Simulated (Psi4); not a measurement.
C3H10OSi, charge -1, doublet, at a GFN2-xTB geometry (a state made from the parent by changing its charge; the spin is typed, not shown lowest) (a gas-phase anion, which may not be bound at this level). Base run: Psi4 with MP2/STO-3G.

The Psi4 input:
```
memory 2 GB

molecule {
-1 2
  C     0.25810500    1.61005659   -1.27897079
  Si   -0.12363230   -0.09155022   -0.29900619
  C    -0.73203227   -1.88819897    0.47322274
  C     1.69252362   -0.29976757    0.36371436
  O    -1.09534832    0.79712445    0.79603221
  H     0.96028164    1.45565335   -2.09936028
  H     0.69243198    2.35867756   -0.61303408
  H    -0.64626722    2.04413102   -1.70290150
  H    -0.51617590   -1.96135055    1.54630561
  H    -0.23942836   -2.73445673   -0.00574898
  H    -1.80812858   -2.03778082    0.35411092
  H     2.42167298    0.09159140   -0.34512197
  H     1.84613086    0.23840435    1.30320670
  H     1.95014350   -1.34242788    0.54781154
  H    -1.47860015    0.25972567    1.48476329
}

set basis sto-3g
set reference uhf

energy('mp2')
print_variables()
```

The base run was repeated with changes; each row names its change, and settings that it needs were set with it.

| change | ΔE vs base (eV) | SCF-reference <S^2> | SCF cycles | outcome |
|---|---|---|---|---|
| base | 0.00 | 0.765 | 14 | converged |
| charge = -1; multiplicity = 4 | 10.20 | 3.767 | 25 | converged |
| charge = -1; multiplicity = 6 | 24.36 | 8.774 | 47 | converged |
| charge = 0; multiplicity = 1 | -5.24 | 0.000 | 11 | converged |
| charge = 1; multiplicity = 2 | - | - | - | not converged |
| charge = -2; multiplicity = 1 | 14.33 | 0.000 | 11 | converged |
| charge = 0; multiplicity = 3 | -0.66 | 2.045 | 33 | converged |

Open shells are given as the SCF converged; they aren't shown to be the lowest states, and a large step between rows can be another state.

All states are at the same geometry, so the differences are vertical. Another spin state of an ion may lie lower. Anions depend strongly on diffuse functions, and one that lies above the neutral species isn't bound at this level. A row whose <S^2> is well above S(S+1) is a mixture of spin states.
